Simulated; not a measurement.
Problem. Successive ionisation energies (eV) of one element, from differences of total energies of ions in their ground configurations, starting at charge 44: 2293.9, 2360.4, 2470.5, 2539.5, 2609.0, 2679.0, 2949.1, 3017.0, 3085.1, 3153.3, 3446.9, 3520.5, 3719.0, 3790.9, 6171.1, 6328.0, 6486.3, 6645.9, 6807.0, 6969.5, 7290.1, 7460.3. Method: Dirac Kohn-Sham, BLYP, spin-unpolarised, spherical densities, finite nucleus; open shells fill j = l - 1/2 first; Fermi nuclear charge, rms radius 5.6915 fm; computed with a radial shooting solver on a logarithmic mesh with Libxc functionals. Which element is it?

Solution. Radon (Z = 86). The first species listed is Rn44+ in [Kr] 4d6, the last Rn65+ in [Ar] 3d3.

Time and hardware: 23 timed runs behind this needed 0.06 to 0.1 s of wall time each (median 0.07 s), on one thread (processor not recorded).
